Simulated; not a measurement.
`[SiH3]C1C=C1` + `C/N=C/O` → `C/N=C\[SiH3]` + `OC1C=C1`  (formal exchange of groups at the Si–C bond)

Calculated with an electronic-structure code (gas phase, PBE0-D4/def2-TZVP geometries, no zero-point term in ΔE). CBS: MP2 limit from def2 TZ/QZ plus the TZ coupled-cluster correction, frozen cores. Double bonds are as drawn, so ΔE can hold a change between cis and trans. Each species was taken in one conformer, which may not be the lowest.

```tsv
species	CCSD(T)/CBS(def2) energy (Eh)
`[SiH3]C1C=C1`	-406.73557
`C/N=C/O`	-208.96897
`C/N=C\[SiH3]`	-424.05135
`OC1C=C1`	-191.63151
```

Problem. Work out ΔE.

Solution. ΔE = (-424.05135) + (-191.63151) − (-406.73557) − (-208.96897) = 0.02168 Eh = +0.59 eV.

Largest T1 diagnostic among the species: 0.013.

Leaving LDA and LC-ωPBE aside and taking each functional with its dispersion term where it has one, the values, not all of them listed here, spread over 0.08 eV, from BLYP-D4 to PBE-QIDH. At CCSD(T), def2-SVP lies +0.10 eV from the extrapolated value and def2-TZVPP +0.02 eV.

Wall times of runs on species here (8 to 11 atoms): BLYP-D4/def2-TZVPP single point (4 runs), 1 to 3 s each; PBE0-D4/def2-TZVP vibrational analysis (4 runs), 50 s to 3.1 min each. They ran on 2 threads of various Arm Neoverse and Intel Xeon processors. The hosts were shared, and the program was a development build.
